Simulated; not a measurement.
Dispersion coefficients C6 (hartree bohr^6) between ground-configuration atoms and ions, from the Casimir-Polder integral (3/pi) of alpha_A(iw) alpha_B(iw). All-electron calculation, non-relativistic Kohn-Sham, LB94 model potential, spin-polarised, spherical densities, point nucleus; open shells are filled with parallel spins first (spin-orbit coupling, left out, can overturn this in heavy ions). Program: a radial shooting solver on a logarithmic mesh with Libxc functionals. Response by self-consistent Sternheimer equations with the Hartree and adiabatic LDA kernel. For heavy and open-shell atoms this level of theory can miss by tens of per cent.

| C6 | Be3+ | Rh2+ | Ne+ | N | C3+ | Rb3+ |
|---|---|---|---|---|---|---|
| Be3+ | 0.001692 |  |  |  |  |  |
| Rh2+ | 0.1866 | 36.41 |  |  |  |  |
| Ne+ | 0.05272 | 8.946 | 2.292 |  |  |  |
| N | 0.1221 | 28.75 | 6.680 | 24.35 |  |  |
| C3+ | 0.03081 | 8.111 | 1.795 | 7.340 | 2.420 |  |
| Rb3+ | 0.1373 | 27.37 | 6.688 | 21.72 | 6.111 | 20.63 |

Static polarisabilities (bohr^3): Be3+ (1s1) 0.01839, Rh2+ ([Kr] 4d7) 6.865, Ne+ ([He] 2s2 2p5) 1.324, N ([He] 2s2 2p3) 7.373, C3+ ([He] 2s1) 3.213, Rb3+ ([Ar] 3d10 4s2 4p4) 5.049. The combination rule 2 Ca Cb / ((alpha_b/alpha_a) Ca + (alpha_a/alpha_b) Cb) gives 8.829 for Ne+-Rh2+, against 8.946 from the integral.

Run times: 6 timed runs behind this needed 0.25 to 5.3 s of wall time each (median 1.2 s), on one thread (processor not recorded).
